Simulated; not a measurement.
Trial structure: C2H10OSi2 (intended: SMILES OC[SiH2]C[SiH3]), every atom displaced at random, sigma 0.30 A.

```xyz
15

O     -2.9248    -0.4207    -0.0191
C     -1.6215     0.3033    -0.0159
Si    -0.1581    -0.4393     1.0567
C      0.7995     0.7433     1.0915
Si     2.0939    -0.4092    -1.1803
H     -3.1773     0.4801     0.7387
H     -1.1470     0.0593    -1.6031
H     -1.9195     1.1872    -0.2625
H     -0.5137     0.1506     2.0058
H     -0.0521    -1.9293     1.3882
H      1.0042     1.3953     0.4397
H      1.7590     0.6712     1.1823
H      2.1176    -2.2763    -1.4000
H      1.0542    -0.2645    -2.2503
H      2.6853     0.7489    -1.1717
```
Charge 0, spin multiplicity 1.

Method: PBE/def2-TZVP, restricted as run.

After 21 energy evaluations the energy has fallen by 346.4 kcal/mol and the intended bonds are there. Against the start: Newly counted as bonds: O1–H6 (1.20 → 0.97 Å), C2–H7 (1.67 → 1.10 Å), C4–Si5 (2.86 → 1.89 Å), Si5–H13 (1.88 → 1.50 Å). The end point (C1): minimum.

Final geometry:
```xyz
15

O     -3.0768    -0.2783     0.1772
C     -1.7780     0.1225    -0.2983
Si    -0.4127    -0.2723     0.9703
C      1.2630     0.4617     0.5035
Si     2.0049    -0.1848    -1.1043
H     -3.2151     0.1402     1.0444
H     -1.6115    -0.4397    -1.2298
H     -1.7604     1.1955    -0.5762
H     -0.8840     0.3015     2.2790
H     -0.2942    -1.7545     1.1428
H      1.1702     1.5583     0.4378
H      1.9722     0.2517     1.3215
H      2.1718    -1.6702    -1.0398
H      1.1074     0.1363    -2.2590
H      3.3430     0.4320    -1.3691
```

Bonds are judged by distance (1.2 times the sum of covalent radii, 1.32 for bridging hydrogen, 1.5 where pieces are held stiffly; atoms across a flat four-ring of two O, N, S or halogen bridges, and doubly bridged s-block atoms, are not joined).
